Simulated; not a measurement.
Mn(S2CMe)3 (C₆H₉MnS₆) was relaxed with PBE-D4 (def2-SVP) in these states: neutral quintet, neutral triplet. The geometries follow in no particular order.

A:

```xyz
22

Mn    0.056    0.011   -0.055
S     1.364   -1.519    1.135
C     2.686   -0.671    0.490
C     4.109   -1.011    0.812
S     2.273    0.615   -0.560
H     4.730   -0.094    0.875
H     4.181   -1.579    1.759
H     4.530   -1.641   -0.003
S    -1.913   -0.658    0.976
C    -1.641    0.634    2.055
C    -2.531    0.942    3.217
S    -0.220    1.509    1.699
H    -2.530    2.028    3.437
H    -3.568    0.606    3.019
H    -2.173    0.415    4.129
S    -0.207   -1.315   -1.974
C    -0.960    0.079   -2.624
C    -1.664    0.063   -3.944
S    -0.946    1.434   -1.602
H    -1.753    1.087   -4.357
H    -1.131   -0.591   -4.663
H    -2.691   -0.346   -3.822
```

B:

```xyz
22

Mn   -0.091   -0.027    0.028
S     0.464   -2.522    0.507
C     1.285   -1.795    1.793
C     2.109   -2.611    2.751
S     1.235   -0.090    1.997
H     2.154   -2.139    3.752
H     1.713   -3.642    2.832
H     3.150   -2.679    2.366
S    -1.702   -0.262   -1.720
C    -2.827   -0.196   -0.440
C    -4.299   -0.317   -0.689
S    -2.205   -0.025    1.139
H    -4.873    0.288    0.041
H    -4.554   -0.012   -1.723
H    -4.606   -1.377   -0.559
S     1.756    0.312   -1.427
C     1.432    1.995   -1.295
C     2.273    2.955   -2.092
S     0.163    2.543   -0.324
H     2.294    3.951   -1.609
H     3.304    2.573   -2.228
H     1.826    3.078   -3.102
```

Judge from the bond lengths which geometry belongs to which state (an estimate).

A is the neutral triplet (Mn1–S19 2.329 Å, Mn1–S2 2.339 Å, Mn1–S9 2.322 Å); B is the neutral quintet (Mn1–S19 2.606 Å, Mn1–S2 2.601 Å, Mn1–S9 2.389 Å).

Cost: of two timed runs behind this (PBE-D4/def2-SVP relaxation; inputs of 22 atoms), the shorter needed 39 s of wall time and the longer 2 min, on 8 threads of Arm Neoverse V2. Launch command: `dft run in.yaml --threads 8 --pin off --events-out ev --progress --plain --max-ram 19148MiB`. The hosts were shared, so the times are rough. The program was a development build.
